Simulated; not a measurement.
The numbers below are computed, except where a source is named.
Task: Species: Po+. Configuration: [Hg] 6p3. Level of theory: scalar-relativistic Kohn-Sham, SCAN, spin-polarised, spherical densities, finite nucleus; open shells are filled with parallel spins first (spin-orbit coupling, left out, can overturn this in heavy ions); meta-GGA in the generalised Kohn-Sham scheme; Fermi nuclear charge, rms radius 5.5628 fm (a radial shooting solver on a logarithmic mesh with Libxc functionals). Some entries of the table are withheld. Estimate them.

| orbital | occ. | eigenvalue (eV) | r(max) (bohr) | <r> (bohr) |
|---|---|---|---|---|
| 1s up | 1 | -93327.74 | 0.009479 | 0.01554 |
| 1s down | 1 | -93327.69 | 0.009479 | 0.01554 |
| 2s up | 1 | -16882.81 | 0.05521 | 0.06536 |
| 2s down | 1 | -16882.78 | 0.05521 | 0.06536 |
| 2p up | 3 | -14402.53 | 0.04622 | 0.05967 |
| 2p down | 3 | -14402.48 | 0.04622 | 0.05967 |
| 3s up | 1 | -4117.901 | 0.1556 | 0.1686 |
| 3s down | 1 | -4117.866 | 0.1556 | 0.1686 |
| 3p up | 3 | -3408.107 | 0.1563 | 0.1710 |
| 3p down | 3 | -3408.065 | 0.1563 | 0.1710 |
| 3d up | 5 | -2703.561 | 0.1277 | 0.1552 |
| 3d down | 5 | -2703.514 | 0.1277 | 0.1552 |
| 4s up | 1 | -971.2842 | 0.3496 | 0.3699 |
| 4s down | 1 | -971.2380 | 0.3496 | 0.3699 |
| 4p up | 3 | -737.7512 | 0.3694 | 0.3950 |
| 4p down | 3 | -737.7086 | 0.3694 | 0.3950 |
| 4d up | 5 | -472.9021 | 0.3748 | 0.4142 |
| 4d down | 5 | -472.8411 | 0.3748 | 0.4142 |
| 4f up | 7 | -183.3381 | 0.3351 | 0.4291 |
| 4f down | 7 | -183.2424 | 0.3351 | 0.4290 |
| 5s up | 1 | -183.2404 | 0.7533 | 0.8107 |
| 5s down | 1 | -183.2327 | 0.7533 | 0.8119 |
| 5p down | 3 | -116.9745 | 0.8410 | (1) |
| 5p up | 3 | -116.8949 | 0.8399 | (2) |
| 5d up | 5 | -42.3960 | 0.9929 | 1.178 |
| 5d down | 5 | -42.1101 | 0.9928 | 1.166 |
| 6s up | 1 | -26.4412 | 1.792 | (3) |
| 6s down | 1 | -24.1051 | 1.764 | (4) |
| 6p up | 3 | -14.2699 | 2.219 | 2.583 |

Result: 
(1) 5p down <r> (bohr): 0.9209
(2) 5p up <r> (bohr): 0.9208
(3) 6s up <r> (bohr): 2.049
(4) 6s down <r> (bohr): 1.993

Cost: the calculation behind this took 0.41 s (wall time) on one thread (processor not recorded).
